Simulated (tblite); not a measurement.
C5H12ClSi (doublet state).
Structure used (GFN2-xTB), in Å, numbered top down from 1:
```
atom  x, y, z in Å
C1    -2.439   -1.177   -0.152
Si2   -1.595    0.435    0.386
C3     0.248    0.430   -0.134
C4     0.929    1.727    0.291
C5     0.989   -0.802    0.448
C6     2.371   -0.926   -0.048
Cl7    3.672   -0.321    0.862
H8    -2.045   -2.037    0.382
H9    -2.314   -1.362   -1.216
H10   -3.504   -1.132    0.048
H11   -2.250    1.582   -0.257
H12   -1.680    0.578    1.845
H13    0.312    0.359   -1.226
H14    0.396    2.585   -0.112
H15    0.940    1.814    1.375
H16    1.957    1.771   -0.064
H17    0.435   -1.698    0.151
H18    0.988   -0.737    1.537
H19    2.578   -1.079   -1.093
```

All values are computed: GFN2-xTB (tblite) harmonic vibrations without scaling, gas phase. Errors from tens to a few hundred cm⁻¹ against measured bands are possible. Modes of hydrogen on silicon can be 10 to 20 % off. One conformer, not necessarily the lowest. Open shells enter through the occupations alone, without spin polarisation, and single modes of such species can be off by tens of per cent.

Harmonic wavenumbers (cm⁻¹): 37.3, 52.6, 67.1, 118.4, 134.8, 202.4, 228.6, 261.4, 295.9, 349.9, 392.3, 439.6, 473.5, 581.6, 675.8, 699.6, 744.6, 762.7, 780.7, 823.4, 839.3, 904.5, 914.9, 1011.9, 1082.2, 1090.6, 1129.0, 1172.7, 1233.2, 1257.4, 1298.7, 1310.9, 1373.3, 1419.5, 1450.6, 1484.9, 1493.5, 1504.9, 1512.9, 2209.1, 2218.7, 2919.6, 2929.2, 2985.4, 3021.0, 3026.3, 3035.6, 3037.8, 3038.9, 3052.6, 3094.4.

A = 3861, B = 725.7, C = 645.6 MHz; mass 135.040 u (most abundant isotopes); point group C1, symmetry number 1; spin multiplicity 2.

Task: What is the zero-point energy?

Result: ½Σν̃ = 33088 cm⁻¹ = 94.60 kcal/mol.

Task: Give the ideal-gas entropy at 400 K and 1 bar in the rigid-rotor, harmonic-oscillator model (classical rotation).

Result: Translation 42.10, rotation 30.44, vibration 45.05, spin (R ln 2) 1.38: S = 119.0 cal/(mol K).

Task: And Cp and H(400 K) − H(0)?

Result: Cp = 49.75 cal/(mol K), of which vibrations give 41.80 (their classical limit is 51 R = 101.3); H(400 K) − H(0) = 12.09 kcal/mol without the zero-point energy, 8.91 from vibrations.

Task: Blend soft modes into free rotors: weight 1/[1 + (100 cm⁻¹/ν̃)⁴] for the oscillator and the rest for a rotor with moment μB/(μ + B), μ = h/(8π²ν), B = 10⁻⁴⁴ kg m². What vibrational entropy results?

Result: 40.37 cal/(mol K) in place of 45.05, which changes −T·S at 400 K by +1.87 kcal/mol.

Task: What must be added to the electronic energy to get the Gibbs energy at 400 K and 1 bar?

Result: ZPE + [H(400 K) − H(0)] − T·S = 94.60 + 12.09 − 47.59 = 59.10 kcal/mol.

Task: How do the functions run with temperature in this model?

Result: 
```tsv
T (K)	S (cal/(mol K))	Cp (cal/(mol K))	H − H(0) (kcal/mol)	G − H(0) (kcal/mol)	ln q(vib)
50	62.2	14.8	0.55	-2.56	0.88
100	74.3	20.6	1.44	-5.99	2.49
298.15	105.8	40.3	7.49	-24.04	8.55
373.15	115.6	47.4	10.79	-32.35	10.70
500	130.9	57.7	17.47	-48.00	14.22
750	157.3	72.3	33.85	-84.13	20.73
1000	179.5	82.1	53.22	-126.30	26.70
```

q(vib) and H(0) count from the zero-point level.

Task: Which modes carry the vibrational entropy at 400 K?

Result: 37.3 cm⁻¹: 5.98; 52.6 cm⁻¹: 5.30; 67.1 cm⁻¹: 4.82; 118.4 cm⁻¹: 3.70; 134.8 cm⁻¹: 3.45; 202.4 cm⁻¹: 2.66 cal/(mol K); the other 45 give 19.15 together.

Hindered rotation and anharmonicity are outside this model. Other conformers, if any are populated, would add a mixing term that is left out. The structure is chiral; the term R ln 2 for an equal mix with its mirror image is left out.

Hardware: Arm Neoverse V1, one thread, shared host with 32 logical CPUs at a one-minute load of 18. Cost: 0.8 s of wall time. This covers the Hessian and the dipole derivatives.
